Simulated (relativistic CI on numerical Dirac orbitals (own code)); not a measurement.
**Calculated levels, U⁷⁸⁺**

Method of calculation: Dirac-Coulomb-Breit CI, KLI orbitals optimised for each configuration, model QED (radiative potential, 1s self-energy scaled to tabulated hydrogen-like ionisation energies), unscaled Slater integrals (own radial code, finite nucleus).

CI space (outside the closed core [Ne]): 3s2.3p2, 3s2.3p.3d, 3s.3p3, 3s2.3d2, 3p4, 3s.3p2.3d, 3p2.3d2, 3s.3p.3d2, 3p3.3d, 3s2.3d.4s, 3s2.3d.4p, 3s2.3p.4s, 3s.3p.3d.4s, 3p3.4s, 3s2.3p.4p, 3s.3p.3d.4p. Levels of other configurations are missing.

The lowest level is 3s2.3p2 3P_0, with 68 % of that term; Hund's rules for 3s2.3p2 give 3P with J = 0, in agreement.

| No. | Configuration | Term | J | E (eV) | % | Next component (%) |
| --- | --- | --- | --- | --- | --- | --- |
| 1 | 3s2.3p2 | 3P | 0 | 0.00 | 68 | 32 1S |
| 2 | 3s2.3p2 | 3P | 1 | 1030.63 | 100 |  |
| 3 | 3s2.3p2 | 1D | 2 | 1042.28 | 66 | 34 3P |
| 4 | 3s.3p3(2P°) | 3P° | 2 | 1275.58 | 48 | 24 5S° |
| 5 | 3s.3p3(2P°) | 1P° | 1 | 1307.26 | 23 | 23 3D° |
| 6 | 3s2.3p.3d | 3F° | 2 | 1320.23 | 74 | 19 1D° |
| 7 | 3s2.3p.3d | 3D° | 1 | 1387.28 | 38 | 23 1P° |
| 8 | 3s2.3p.3d | 3P° | 2 | 1569.12 | 47 | 35 3D° |
| 9 | 3s.3p2(1S)<2S>.3d | 3D | 1 | 1571.65 | 47 | 35 5F |
| 10 | 3s2.3p.3d | 3F° | 3 | 1572.13 | 48 | 30 1F° |
| 11 | 3s.3p2(1S)<2S>.3d | 3D | 2 | 1582.04 | 30 | 16 3F |
| 12 | 3s.3p2(1S)<2S>.3d | 3D | 3 | 1814.83 | 38 | 17 5D |
| 13 | 3s.3p2(1S)<2S>.3d | 3D | 2 | 1834.07 | 26 | 25 3F |
| 14 | 3s2.3p2 | 3P | 2 | 2083.44 | 65 | 34 1D |
| 15 | 3s2.3p2 | 1S | 0 | 2110.37 | 67 | 32 3P |
| 16 | 3s.3p3(2D°) | 3D° | 2 | 2290.41 | 49 | 45 5S° |
| 17 | 3s.3p3(2D°) | 3D° | 3 | 2316.85 | 95 | 3 3s2.3p.3d 3F° |
| 18 | 3s.3p3(2P°) | 3P° | 0 | 2328.37 | 80 | 20 3s2.3p.3d 3P° |
| 19 | 3s.3p3(2D°) | 1D° | 2 | 2345.95 | 48 | 18 3s2.3p.3d 3D° |
| 20 | 3s.3p3(2P°) | 3P° | 1 | 2349.37 | 26 | 18 3S° |
| 21 | 3s.3p3(2P°) | 3P° | 1 | 2368.11 | 32 | 28 3S° |
| 22 | 3s2.3p.3d | 3F° | 3 | 2401.56 | 48 | 38 1F° |
| 23 | 3s2.3p.3d | 3P° | 1 | 2414.62 | 39 | 29 3D° |
| 24 | 3s2.3p.3d | 3P° | 0 | 2415.01 | 80 | 20 3s.3p3 3P° |
| 25 | 3s2.3p.3d | 3D° | 2 | 2416.54 | 32 | 28 3s.3p3 1D° |
| 26 | 3s.3p2(3P)<4P>.3d | 5F | 2 | 2564.14 | 34 | 21 3F |
| 27 | 3s.3p2(3P)<4P>.3d | 5D | 0 | 2570.46 | 77 | 16 3P |
| 28 | 3s.3p2(3P)<4P>.3d | 5D | 1 | 2573.57 | 49 | 23 5F |
| 29 | 3s.3p2(3P)<4P>.3d | 5F | 3 | 2581.68 | 40 | 36 3F |
| 30 | 3s2.3p.3d | 3F° | 4 | 2591.16 | 99 |  |
| 31 | 3p4 | 3P | 2 | 2600.68 | 35 | 18 1D |
| 32 | 3s.3p2(1D)<2D>.3d | 3G | 4 | 2605.37 | 33 | 28 3F |
| 33 | 3s2.3p.3d | 1D° | 2 | 2605.53 | 44 | 43 3P° |
| 34 | 3p4 | 1S | 0 | 2621.42 | 41 | 22 3P |
| 35 | 3s.3p2(3P)<2P>.3d | 3F | 2 | 2622.20 | 51 | 11 3P |
| 36 | 3s2.3p.3d | 3D° | 3 | 2632.01 | 66 | 31 1F° |
| 37 | 3s.3p2(3P)<4P>.3d | 3D | 3 | 2634.50 | 31 | 21 1F |
| 38 | 3s.3p2(1D)<2D>.3d | 3P | 1 | 2641.03 | 27 | 22 5P |
| 39 | 3s.3p2(1D)<2D>.3d | 3G | 3 | 2645.27 | 37 | 25 3F |
| 40 | 3s.3p2(3P)<2P>.3d | 3D | 1 | 2646.74 | 47 | 13 1P |
| 41 | 3s2.3p.3d | 1P° | 1 | 2646.95 | 61 | 27 3P° |
| 42 | 3s.3p2(1D)<2D>.3d | 3D | 2 | 2648.97 | 26 | 15 5P |
| 43 | 3s.3p2(3P)<2P>.3d | 3F | 2 | 2680.97 | 25 | 19 3s2.3d2 3F |
| 44 | 3s.3p2(1D)<2D>.3d | 3D | 1 | 2685.37 | 38 | 25 1P |
| 45 | 3s.3p2(1D)<2D>.3d | 3P | 0 | 2689.22 | 35 | 22 3s2.3d2 3P |
| 46 | 3s2.3d2 | 3F | 2 | 2735.88 | 39 | 15 3s.3p2.3d 3F |
| 47 | 3s2.3d2 | 3P | 0 | 2770.17 | 40 | 29 3s.3p2.3d 3P |
| 48 | 3s.3p2(3P)<4P>.3d | 5D | 4 | 2791.72 | 46 | 35 5F |
| 49 | 3s.3p2(3P)<4P>.3d | 3P | 2 | 2820.15 | 33 | 16 5P |
| 50 | 3s.3p2(1D)<2D>.3d | 3G | 5 | 2822.83 | 63 | 37 5F |
| 51 | 3s.3p2(3P)<4P>.3d | 3F | 3 | 2832.64 | 39 | 31 5P |
| 52 | 3s.3p2(1D)<2D>.3d | 3D | 3 | 2846.95 | 62 | 12 1F |
| 53 | 3s.3p2(3P)<4P>.3d | 3P | 1 | 2849.35 | 34 | 30 3D |
| 54 | 3s.3p2(1D)<2D>.3d | 3F | 4 | 2852.22 | 43 | 33 1G |
| 55 | 3s.3p2(1D)<2D>.3d | 1D | 2 | 2857.08 | 34 | 22 3P |
| 56 | 3s.3p<3P°>.3d2(3F) | 5G° | 2 | 2860.06 | 25 | 21 3F° |
| 57 | 3s.3p2(3P)<2P>.3d | 3D | 3 | 2865.53 | 37 | 21 3F |
| 58 | 3s.3p2(3P)<2P>.3d | 3F | 4 | 2869.39 | 51 | 24 3G |
| 59 | 3s.3p2(3P)<4P>.3d | 3D | 1 | 2872.47 | 32 | 25 1P |
| 60 | 3p3(2P°).3d | 3P° | 0 | 2883.56 | 47 | 17 3s.3p.3d2 3P° |
| 61 | 3s.3p2(1D)<2D>.3d | 3S | 1 | 2889.60 | 24 | 24 3D |
| 62 | 3s.3p2.3d | 3P | 2 | 2889.76 | 21 | 20 3D |
| 63 | 3s.3p.3d2 | 3G° | 3 | 2890.32 | 14 | 14 3p3.3d 3F° |
| 64 | 3s.3p2(3P)<2P>.3d | 1F | 3 | 2890.62 | 33 | 29 3F |
| 65 | 3s.3p<3P°>.3d2(3F) | 5G° | 2 | 2891.27 | 29 | 19 3F° |
| 66 | 3s.3p2(3P)<4P>.3d | 3P | 0 | 2893.10 | 51 | 41 1S |
| 67 | 3p3(2P°).3d | 3D° | 1 | 2894.42 | 31 | 23 3P° |
| 68 | 3s.3p2(3P)<2P>.3d | 3D | 2 | 2904.63 | 33 | 30 3P |
| 69 | 3s.3p<3P°>.3d2(3F) | 5G° | 3 | 2912.06 | 13 | 13 3p3.3d 3F° |
| 70 | 3s2.3d2 | 3F | 3 | 2939.65 | 66 | 13 3s.3p2.3d 3F |

Energies count from the lowest computed level; ° marks odd parity. Percentages are summed over parent terms; the parents shown are those of the largest component, closed shells are left out there, and <> holds an intermediate term.

The mean weight of the leading LS term, summed over parents, in these 70 levels is 45 %, and that of the leading jj configuration (from the same eigenvectors) 86 %, so the LS labels are nominal.

At this charge energies of transitions that change n are usually good to better than 1 %, and those within a shell (Δn = 0) to a few per cent.

LS names give the leading component of a level, which can be under half, so a name can repeat, a term be missing and a line seem to break the LS rules.

The calculation behind this took 0.46 s of wall time on one thread (processor not recorded).
